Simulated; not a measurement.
## Nudged elastic band run: Al$_{16}$SiH$_{4}$

input.yaml

```yaml
crystal:
  lattice:
    - [5.727565, 0.0, 0.0]
    - [2.863782, 4.960217, 0.0]
    - [0.0, 0.0, 19.014806]
  atoms:
    - { symbol: Al, position: [0.0, 0.0, 0.0525906] }
    - { symbol: Al, position: [0.5, 0.0, 0.0525906] }
    - { symbol: Al, position: [0.0, 0.5, 0.0525906] }
    - { symbol: Al, position: [0.5, 0.5, 0.0525906] }
    - { symbol: Al, position: [0.16682463, 0.16664685, 0.17401479] }
    - { symbol: Al, position: [0.66657113, 0.16670185, 0.17401229] }
    - { symbol: Al, position: [0.16676841, 0.66645279, 0.17401931] }
    - { symbol: Al, position: [0.66671313, 0.66661085, 0.17380128] }
    - { symbol: Al, position: [-0.16677278, 0.33356987, 0.29494501] }
    - { symbol: Al, position: [0.33346135, 0.33317976, 0.29466795] }
    - { symbol: Al, position: [-0.1667325, 0.83300364, 0.29496002] }
    - { symbol: Al, position: [0.33382113, 0.8330528, 0.2949714] }
    - { symbol: Al, position: [0.00020235, -0.00023314, 0.41631767] }
    - { symbol: Al, position: [0.49982145, 0.00047967, 0.41668779] }
    - { symbol: Al, position: [0.00093422, 0.499425, 0.41662318] }
    - { symbol: Al, position: [0.49983247, 0.4993996, 0.41664295] }
    - { symbol: Si, position: [0.67004798, 0.66286314, 0.59097291] }
    - { symbol: H, position: [0.51889157, 0.94780752, 0.56449625] }
    - { symbol: H, position: [0.53588654, 0.51276264, 0.56397169] }
    - { symbol: H, position: [0.95387485, 0.52974572, 0.56365389] }
    - { symbol: H, position: [0.67174298, 0.66097924, 0.66970606] }
basis:
  ecutwfc: 420.0
kpoints:
  mp_grid: { grid: [3, 3, 1] }
hamiltonian:
  xc: lda
  pseudopotentials: { kind: paw, paw: { folder: soft_1 } }
scf:
  occupations: { method: fermi_dirac, width: 0.1 }
  lower_state_search: "off"
neb:
  images: 5
  f_tol: 0.03
  initial_path: idpp
  max_iterations: 43
  optimiser: fire
  constraints: [{ sites: [0, 1, 2, 3] }]
  final_atoms:
    - { symbol: Al, position: [0.0, 0.0, 0.0525906] }
    - { symbol: Al, position: [0.49999999, 0.0, 0.0525906] }
    - { symbol: Al, position: [5.0e-08, 0.49999997, 0.0525906] }
    - { symbol: Al, position: [0.50000005, 0.49999997, 0.0525906] }
    - { symbol: Al, position: [0.17047058, 0.16200519, 0.17322933] }
    - { symbol: Al, position: [0.66537765, 0.16576103, 0.17472458] }
    - { symbol: Al, position: [0.16376867, 0.66403348, 0.17388995] }
    - { symbol: Al, position: [0.66167022, 0.67088749, 0.17325375] }
    - { symbol: Al, position: [-0.16342762, 0.3372946, 0.29479599] }
    - { symbol: Al, position: [0.3378066, 0.33433567, 0.29669891] }
    - { symbol: Al, position: [-0.16637085, 0.83862293, 0.29673466] }
    - { symbol: Al, position: [0.34089567, 0.84174076, 0.29332164] }
    - { symbol: Al, position: [0.01176227, -0.00161343, 0.41396266] }
    - { symbol: Al, position: [0.49170455, -0.00728995, 0.43061041] }
    - { symbol: Al, position: [0.0032002, 0.50431767, 0.41513136] }
    - { symbol: Al, position: [0.4969623, 0.51266673, 0.41390551] }
    - { symbol: Si, position: [0.5013243, 0.99253254, 0.55945066] }
    - { symbol: H, position: [0.6954702, 0.19694451, 0.46017696] }
    - { symbol: H, position: [0.36912572, 0.84416074, 0.58926459] }
    - { symbol: H, position: [0.78543332, 0.85994327, 0.58703632] }
    - { symbol: H, position: [0.35482022, 1.27536535, 0.58797153] }
  order_check: true
```

Command:

```bash
$ dft run input.yaml --threads 1 --pin off --max-ram 3072MiB --backend cpu --events-out ev --progress --plain --runs-dir out
```

Output, in part (warnings, iteration lines):

```
NEB end point (image 0): max|allowed force component| = 2.532e-2 eV/Å (the criterion of neb.relax_end_points is 1.000e-2)
NEB end point (image 6): max|allowed force component| = 1.553e-2 eV/Å (the criterion of neb.relax_end_points is 1.000e-2)
NEB iter   1: max|band force component| = 2.509e0 eV/Å  barrier→ = 2.5203 eV  barrier← = 2.4207 eV  Δτ_max = 0.0490 Å  (63 SCF iters)
NEB iter   2: max|band force component| = 1.975e0 eV/Å  barrier→ = 2.3965 eV  barrier← = 2.2969 eV  Δτ_max = 0.0833 Å  (31 SCF iters)
NEB iter   3: max|band force component| = 1.604e0 eV/Å  barrier→ = 2.2180 eV  barrier← = 2.1185 eV  Δτ_max = 0.0962 Å  (32 SCF iters)
NEB iter   4: max|band force component| = 1.828e0 eV/Å  barrier→ = 2.0297 eV  barrier← = 1.9301 eV  Δτ_max = 0.0337 Å  (34 SCF iters)
NEB iter   5: max|band force component| = 1.631e0 eV/Å  barrier→ = 1.9622 eV  barrier← = 1.8626 eV  Δτ_max = 0.0507 Å  (29 SCF iters)
NEB iter   6: max|band force component| = 1.211e0 eV/Å  barrier→ = 1.8646 eV  barrier← = 1.7650 eV  Δτ_max = 0.0185 Å  (33 SCF iters)
NEB iter   7: max|band force component| = 1.134e0 eV/Å  barrier→ = 1.8248 eV  barrier← = 1.7252 eV  Δτ_max = 0.0361 Å  (28 SCF iters)
NEB iter   8: max|band force component| = 9.847e-1 eV/Å  barrier→ = 1.7546 eV  barrier← = 1.6550 eV  Δτ_max = 0.0520 Å  (32 SCF iters)
[... lines left out ...]
NEB iter  43: max|band force component| = 6.132e-1 eV/Å  barrier→ = 0.5673 eV  barrier← = 0.4678 eV  CI = image 3  Δτ_max = 0.0215 Å  (31 SCF iters)
Error: NEB band did not converge after 43 iterations: max|band force component| = 6.13e-1 eV/Å (threshold 3.0e-2); raise `neb.max_iterations` in a new run, which can start from the last band evaluated (`neb.initial_path`, with `crystal.atoms` and `neb.final_atoms` set to its first and last images), …
```

The run ended unconverged. The band didn't meet its force threshold, so its energies are provisional: the largest band force was still 0.61 eV/Å, and over the last iterations the top moved between 0.57 and 0.60 eV. Neighbouring images lie up to 1.6 Å apart, so the band is torn or far too coarse. Limits of this set-up: coarse k mesh, slab without dipole correction, no dispersion correction for a molecule that may bind weakly, PAW files made for another functional.

Final band (atoms are numbered from 1 in the order of the input):

```csv
image,path coordinate (Å),energy (eV),Si17–H18 (Å),Al14–Si17 (Å)
0,0.00,0.00,1.50,3.71
1,1.39,0.03,1.51,3.76
2,2.77,0.14,1.50,4.17
3,4.34,0.57,1.56,3.13
4,5.76,0.50,2.46,2.49
5,7.30,0.21,3.15,2.49
6,8.90,0.10,2.73,2.45
```

Run time: 35 min on 1 thread of Arm Neoverse V1 (shared host), peak memory 0.77 GiB.
